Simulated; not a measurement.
Reactions of CH8SSi2, SMILES `[SiH3]CS[SiH3]`.

Gas-phase electronic energies from the program, PBE0-D4/def2-TZVP geometries. CBS: MP2 limit from def2 TZ/QZ plus the TZ coupled-cluster correction, frozen cores. This one scheme is used for every species, atoms too. For atomizations the MP2-based limit and the directly extrapolated one differ by several kJ/mol either way, and by 10 to 25 for some Ge, Se and Sn compounds, so smaller differences from it don't rank the levels. Functionals use def2-TZVPP. Open shells (•) are unrestricted, without spin–orbit coupling. Spin–orbit coupling would lower the free atoms: a little for C, S, Si. def2 core potentials past Kr. For Mg, Sc, Sn outer-core shells are correlated without core-valence functions, so the limit isn't a true one: a few kJ/mol of doubt a bond, and 10 to 20 or more in all where bonds break to atoms. Scalar relativity is left out up to krypton. One conformer a species, not always the lowest.

| reaction | PBE-D4 (kJ/mol) | ωB97M-V (kJ/mol) | CCSD(T)/CBS(def2) (kJ/mol) |
| --- | --- | --- | --- |
| `[SiH3]CS[SiH3]` + `[OH][Sn][OH]` → `[OH][Sn][O][SiH3]` + `CS[SiH3]` | -99 | -112 | -113 |
| `[SiH3]CS[SiH3]` + `[OH][Sc]([Cl])[O][SiH3]` → `[SiH3][O][Sc]([Cl])[O][SiH3]` + `[SiH3]CS` | -41 | -54 | -58 |
| `[SiH3]CS[SiH3]` + `BCS` → `BCSC[SiH3]` + `[SiH3]S` | -13 | -14 | -15 |
| `[SiH3]CS[SiH3]` + `[OH][Mg][F]` → `[F][Mg][O][SiH3]` + `[SiH3]CS` | -51 | -66 | -68 |
| `[SiH3]CS[SiH3]` + `BN[SiH2]F` → `BN([SiH3])[SiH2]F` + `[SiH3]CS` | 25 | 14 | 13 |
| `[SiH3]CS[SiH3]` → `CS[SiH3]` + `[SiH2]` | 232 | 224 | 229 |
| `[SiH3]CS[SiH3]` → `[CH2][SiH3]`• + `[SiH3][S]`• | 312 | 312 | 314 |
| `[SiH3]CS[SiH3]` → C• + 8 H• + S• + 2 Si• | 3782 | 3808 | 3800 |
| `[SiH3]CS[SiH3]` + `BO` → `BO[SiH3]` + `[SiH3]CS` | -11 | -27 | -27 |
| `[SiH3]CS[SiH3]` + `N=C=O` → `O=C=NC[SiH3]` + `[SiH3]S` | 25 | 26 | 27 |

Largest T1 diagnostic: 0.018, for `N=C=O`.

Wall times of runs on species here (3 to 14 atoms): PBE-D4/def2-TZVPP single point (21 runs), 0.3 to 20 s each on 2 to 4 threads, plus one NVIDIA H100 GPU for one of the runs; PBE0-D4/def2-TZVP vibrational analysis (19 runs), 0.9 s to 4.3 min each on 2 to 4 threads, plus one NVIDIA H100 GPU for one of the runs. They ran on various AMD EPYC, Arm Neoverse and Intel Xeon processors (where recorded). Some hosts and some GPUs were shared with other jobs. The program was a development build.
